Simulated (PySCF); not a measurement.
PySCF input (CCSD(T)/cc-pVDZ):

```python
from pyscf import gto, scf, mp, cc as ccmod

mol = gto.M(
    atom='''
    O    -0.00000000   -0.00000000   -1.03556991
    Si    0.00000000    0.00000000    0.45356387
    H     0.00000000    0.00000000    1.93466511
    ''',
    basis='cc-pvdz',
    charge=1,
    spin=0,
    verbose=4,
)

mf = scf.RHF(mol)
mf.conv_tol = 1e-10
mf.max_cycle = 100
mf.kernel()
mp2 = mp.MP2(mf, frozen=6).run()
cc = ccmod.CCSD(mf, frozen=6)
cc.max_cycle = 100
cc.kernel()
et = cc.ccsd_t()
print(f'E(CCSD(T)) = {cc.e_tot + et:.9f}')
```

Output:

```
PySCF version 2.14.0

[INPUT] verbose = 4
[INPUT] num. atoms = 3
[INPUT] num. electrons = 22
[INPUT] charge = 1
[INPUT] spin (= nelec alpha-beta = 2S) = 0
[INPUT] symmetry False subgroup None
[INPUT] Mole.unit = angstrom
[INPUT] Symbol           X                Y                Z      unit          X                Y                Z       unit  Magmom
[INPUT]  1 O      0.000000000000   0.000000000000  -1.035569910000 AA    0.000000000000   0.000000000000  -1.956943512740 Bohr   0.0
[INPUT]  2 Si     0.000000000000   0.000000000000   0.453563870000 AA    0.000000000000   0.000000000000   0.857111494298 Bohr   0.0
[INPUT]  3 H      0.000000000000   0.000000000000   1.934665110000 AA    0.000000000000   0.000000000000   3.655987200652 Bohr   0.0

nuclear repulsion = 46.2275058749676
number of shells = 13
number of NR pGTOs = 74
number of NR cGTOs = 37
basis = cc-pvdz
ecp = {}

******** <class 'pyscf.scf.hf.RHF'> ********
method = RHF
initial guess = minao
damping factor = 0
level_shift factor = 0
DIIS = <class 'pyscf.scf.diis.CDIIS'>
diis_start_cycle = 1
diis_space = 8
diis_damp = 0
SCF conv_tol = 1e-10
SCF conv_tol_grad = None
SCF max_cycles = 100
direct_scf = True
direct_scf_tol = 1e-13
Set gradient conv threshold to 1e-05
Initial guess from minao.
init E= -364.240645298384
  HOMO = -0.516303517259291  LUMO = -0.0489427929681763  gap/eV = 12.71753
cycle= 1 E= -363.829685297233  delta_E= 0.411  |g|= 0.753  |ddm|= 1.49
  HOMO = -0.617683820599832  LUMO = -0.266826414158446  gap/eV = 9.54732
cycle= 2 E= -363.802548076004  delta_E= 0.0271  |g|= 0.946  |ddm|=  1.2
  HOMO = -0.770028358632785  LUMO = -0.252163952332295  gap/eV = 14.09181
cycle= 3 E= -363.995927145623  delta_E= -0.193  |g|= 0.0583  |ddm|=  0.6
  HOMO = -0.758164160576026  LUMO = -0.223391621195696  gap/eV = 14.55190
cycle= 4 E= -363.997361517832  delta_E= -0.00143  |g|= 0.0129  |ddm|= 0.062
  HOMO = -0.75813307809353  LUMO = -0.222056967489622  gap/eV = 14.58737
cycle= 5 E= -363.99746148481  delta_E= -0.0001  |g|= 0.00308  |ddm|= 0.0208
  HOMO = -0.757403378336311  LUMO = -0.222542681090731  gap/eV = 14.55430
cycle= 6 E= -363.997468461165  delta_E= -6.98e-06  |g|= 0.000924  |ddm|= 0.00607
  HOMO = -0.757440465988719  LUMO = -0.222651101230459  gap/eV = 14.55236
cycle= 7 E= -363.997469452435  delta_E= -9.91e-07  |g|= 0.000431  |ddm|= 0.00193
  HOMO = -0.757387594370983  LUMO = -0.222666378798308  gap/eV = 14.55051
cycle= 8 E= -363.997469675767  delta_E= -2.23e-07  |g|= 4.98e-05  |ddm|= 0.00134
  HOMO = -0.757386513335505  LUMO = -0.222673061789618  gap/eV = 14.55029
cycle= 9 E= -363.997469678327  delta_E= -2.56e-09  |g|= 4.2e-06  |ddm|= 0.000148
  HOMO = -0.757384697735405  LUMO = -0.222673632974105  gap/eV = 14.55023
cycle= 10 E= -363.997469678337  delta_E= -9.78e-12  |g|= 4.71e-07  |ddm|= 9.18e-06
  HOMO = -0.757384844115184  LUMO = -0.222673700404515  gap/eV = 14.55023
Extra cycle  E= -363.997469678338  delta_E= -4.55e-13  |g|= 2.45e-07  |ddm|= 6.53e-07
converged SCF energy = -363.997469678338

******** <class 'pyscf.mp.mp2.RMP2'> ********
nocc = 5, nmo = 31
frozen orbitals 6
E(RMP2) = -364.280765752794  E_corr = -0.283296074456714
E(SCS-RMP2) = -364.274439721307  E_corr = -0.276970042969739
E_corr(same-spin) = -0.0726752842826746
E_corr(oppo-spin) = -0.210620790174039

******** <class 'pyscf.cc.ccsd.CCSD'> ********
CC2 = 0
CCSD nocc = 5, nmo = 31
frozen orbitals 6
max_cycle = 100
direct = 0
conv_tol = 1e-07
conv_tol_normt = 1e-05
diis_space = 6
diis_start_cycle = 0
diis_start_energy_diff = 1e+09
Init t2, MP2 energy = -364.280765765532  E_corr(MP2) -0.283296087194497
Init E_corr(CCSD) = -0.283296087194513
cycle = 1  E_corr(CCSD) = -0.264289871578523  dE = 0.0190062156  norm(t1,t2) = 0.108018
cycle = 2  E_corr(CCSD) = -0.286662405805809  dE = -0.0223725342  norm(t1,t2) = 0.0548224
cycle = 3  E_corr(CCSD) = -0.282788689076312  dE = 0.00387371673  norm(t1,t2) = 0.0437497
cycle = 4  E_corr(CCSD) = -0.285134914544432  dE = -0.00234622547  norm(t1,t2) = 0.0107586
cycle = 5  E_corr(CCSD) = -0.285502311868814  dE = -0.000367397324  norm(t1,t2) = 0.00172204
cycle = 6  E_corr(CCSD) = -0.285441085756691  dE = 6.12261121e-05  norm(t1,t2) = 0.000702919
cycle = 7  E_corr(CCSD) = -0.28537765591124  dE = 6.34298455e-05  norm(t1,t2) = 0.00024038
cycle = 8  E_corr(CCSD) = -0.285390071807535  dE = -1.24158963e-05  norm(t1,t2) = 0.000129866
cycle = 9  E_corr(CCSD) = -0.285388633692179  dE = 1.43811536e-06  norm(t1,t2) = 6.05656e-05
cycle = 10  E_corr(CCSD) = -0.285388311261576  dE = 3.22430604e-07  norm(t1,t2) = 2.01382e-05
cycle = 11  E_corr(CCSD) = -0.285388850128406  dE = -5.3886683e-07  norm(t1,t2) = 5.77646e-06
cycle = 12  E_corr(CCSD) = -0.28538855941601  dE = 2.90712396e-07  norm(t1,t2) = 2.41602e-06
cycle = 13  E_corr(CCSD) = -0.285388631494198  dE = -7.20781881e-08  norm(t1,t2) = 9.53406e-07
CCSD converged
E(CCSD) = -364.2828583098319  E_corr = -0.2853886314941979
CCSD(T) correction = -0.0130525883466366
E(CCSD(T)) = -364.295910898
```
